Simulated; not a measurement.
Two isomers of C2H6BN: A = `BN=CC`, B = `CN1BC1`.

Computed with an electronic-structure code on PBE0-D4/def2-TZVP structures; ΔE is electronic, products minus reactants. CCSD(T)/CBS is the MP2 limit (def2-TZVPP, def2-QZVPP) plus CCSD(T) − MP2 in def2-TZVPP, frozen cores. DFT in def2-TZVPP. B3LYP here is the variant with VWN-RPA as its local correlation; programs differ in this.

A:

```xyz
10

B    -1.491   -0.430   -1.402
N    -0.738    0.082   -0.404
C    -0.032    0.541    0.511
C     1.316    0.020    0.883
H    -2.259   -1.316   -1.152
H    -1.371    0.017   -2.507
H    -0.405    1.388    1.100
H     1.316   -0.306    1.928
H     1.603   -0.813    0.244
H     2.062    0.817    0.800
```

B:

Z-matrix (Å, degrees):
```
C
N 1 1.421
H 1 1.095 2 110.8
H 1 1.095 2 110.8 3 119.7
H 1 1.092 2 109.9 3 -120.2
B 2 1.340 1 158.4 3 119.9
C 2 1.465 1 134.1 3 -59.8
H 6 1.184 2 144.8 1 0.2
H 7 1.092 2 116.4 1 -69.0
H 7 1.092 2 116.4 1 68.8
```

Problem. Which is lower in electronic energy at CCSD(T)/CBS, and by how much? (An estimate is asked.)

Solution. Computed: A, by 21.9 kcal/mol.

Problem. Give E(B) − E(A) in kcal/mol with B3LYP, HF/def2-TZVPP, B3LYP-D4, BLYP-D4, CCSD(T)/def2-TZVPP, CCSD/def2-TZVPP, PBE0-D4. (An estimate is asked.)

Solution. Computed: B3LYP 25.3, HF/def2-TZVPP 25.9, B3LYP-D4 25.1, BLYP-D4 27.1, CCSD(T)/def2-TZVPP 22.7, CCSD/def2-TZVPP 22.5, PBE0-D4 20.3. None reverses the order clearly.

Problem. Does the order hold for the free energy at 298.15 K (harmonic terms from PBE0-D4)? (Estimate.)

Solution. The calculation gave: Yes: G(B) − G(A) = +24.0 kcal/mol.

Largest T1 diagnostic: 0.015.

In def2-TZVPP, CCSD(T) changes the Hartree–Fock value by −3.2 kcal/mol (the triples alone add +0.2 kcal/mol) and MP2 changes it by −5.6 kcal/mol. Leaving LDA and LC-ωPBE aside and taking each functional with its dispersion term where it has one, the values, not all of them listed here, spread over 7.9 kcal/mol, from PBE-QIDH to BLYP-D4. LDA lies −3.1 kcal/mol from PBE without D4.

Wall-clock times of runs on species here (10 atoms): BLYP-D4/def2-TZVPP single point (2 runs), 1.8 to 2.1 s each; PBE0-D4/def2-TZVPP single point (2 runs), 2 to 2.2 s each; B3LYP-D4/def2-TZVPP single point (2 runs), 3.4 to 3.6 s each; PBE0-D4/def2-TZVP relaxation (2 runs), 12 to 18 s each; CCSD(T)/def2-TZVPP single point (2 runs), 57 to 77 s each; PBE0-D4/def2-TZVP vibrational analysis (2 runs), 1.7 min each. They ran on 2 threads of Arm Neoverse V2. The hosts were shared, so the times are rough. The program was a development build.
